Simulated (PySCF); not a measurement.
## Telling isomers of C7H12OSi2 apart by NMR

How the numbers were obtained: σ from GIAO-PBE0/pcSseg-1, GFN2-xTB structure, in PySCF 2.14.0 with density-fitted response routines (single conformer, averaged over atoms made equivalent by symmetry, fast rotation or ring inversion, no solvent model, no relativistic terms).

Chemical shifts δ = σref − σ; TMS for ¹H (σref 31.72) and ¹³C (σref 186.93), all at this level. Where no couplings were computed, multiplicities follow the n + 1 count of equivalent neighbours, and m marks all less simple cases (inequivalent or close neighbours, rings, F or P nearby). Shifts are as computed. Against solution values, carbons near 30 ppm lie about +3 ppm off and those near 130 ppm about +5 ppm (rms about the fit 2.1 ppm; single classes can miss by 10 ppm). Of 1328 compounds with measured shifts, 309 miss one by over three times the rms of a fit or turn the order of signals round; such compounds aren't used in these exercises. Signals without a measured value on file couldn't be tested in this way; 1H shifts scatter by 0.2 ppm about their fit, and single ones miss by 0.5 ppm.

(1) Tabulate the signals of `[SiH3]Cc1cccc(O[SiH3])c1`, `CO[SiH2][SiH2]c1ccccc1` and their relative energies.

(2) What is the quickest way to tell [SiH3]Cc1cccc(O[SiH3])c1 from CO[SiH2][SiH2]c1ccccc1?

Answers

(1) 
```tsv
SMILES	carbon types	δC	δH	E rel. (kcal/mol)
[SiH3]Cc1cccc(O[SiH3])c1	2×C 4×CH 1×CH2	162.6, 148.6, 134.9, 125.6, 124.3, 114.9, 21.4	7.46 (m, 1H), 7.06 (s, 1H), 7.01 (d, 1H), 6.57 (d, 1H), 5.13 (s, 3H), 3.92 (t, 3H), 2.31 (q, 2H)	0.0
CO[SiH2][SiH2]c1ccccc1	1×C 5×CH 1×CH3	141.0, 135.5, 134.5, 133.2, 56.1	7.74 (d, 2H), 7.55 (m, 2H), 7.55 (m, 1H), 5.14 (t, 2H), 4.71 (t, 2H), 3.71 (s, 3H)	1.5
```

Energies are electronic energies at PBE0/pcSseg-1 on these geometries, without zero-point or thermal terms, each for the one conformer computed, which needn't be the lowest.

(2) Count the carbon signals: 7 against 5. The first has an sp3 CH2 bonded to Si, on an aromatic ring at 21.4 ppm, the second a methyl carbon bonded to O (CH3) at 56.1 ppm. Their most deshielded carbons lie at 162.6 and 141.0 ppm.

Run times: of two timed runs behind this (PBE0/pcSseg-1 NMR shielding; inputs of 22 atoms), the shorter took 58 s of wall time and the longer 1.7 min, on one thread of Arm Neoverse N1 or Arm Neoverse V1. The hosts were shared with other jobs, which can slow a run.
